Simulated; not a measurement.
Values are calculated unless marked as measured or tabulated.
All-electron atom: Nd4+ in [Xe] 4f2.

Level of theory: non-relativistic Kohn-Sham, PBE, spin-unpolarised, spherical densities, point nucleus; relativity is left out, which matters for an element this heavy (a radial shooting solver on a logarithmic mesh with Libxc functionals).

Energy parts (eV):
| part | energy |
|---|---|
| total | -252610.25 |
| kinetic | 252532.46 |
| electron-nucleus | -595835.55 |
| Hartree | 96475.80 |
| exchange-correlation | -5782.97 |

Orbitals (lengths in bohr, moments of r in powers of bohr; <r^-3> diverges for s and p1/2):
orbital  occ.  eigenvalue (eV)  <r^-3>
1s          2        -41171.33       -
2s          2        -6496.940       -
2p          6        -6160.116    7279
3s          2        -1449.081       -
3p          6        -1302.065    1444
3d         10        -1028.225   242.9
4s          2        -326.1327       -
4p          6        -270.1788   316.9
4d         10        -171.3899   44.83
4f          2         -54.0747   6.581
5s          2         -78.1467       -
5p          6         -61.8432   52.76

The highest occupied level is 4f at -54.075 eV. The density falls to 0.001 e/bohr^3 at r = 3.26 bohr. Summed over all electrons, <r^2> = 34.80 bohr^2, which gives a Langevin (diamagnetic) susceptibility term of -27.6 x 10^-6 cm^3/mol. The electron density at the nucleus is 1.534e+05 e/bohr^3. Virial ratio -V/T = 2.00031.

Cost: the run behind this took 0.14 s on one thread (processor not recorded).
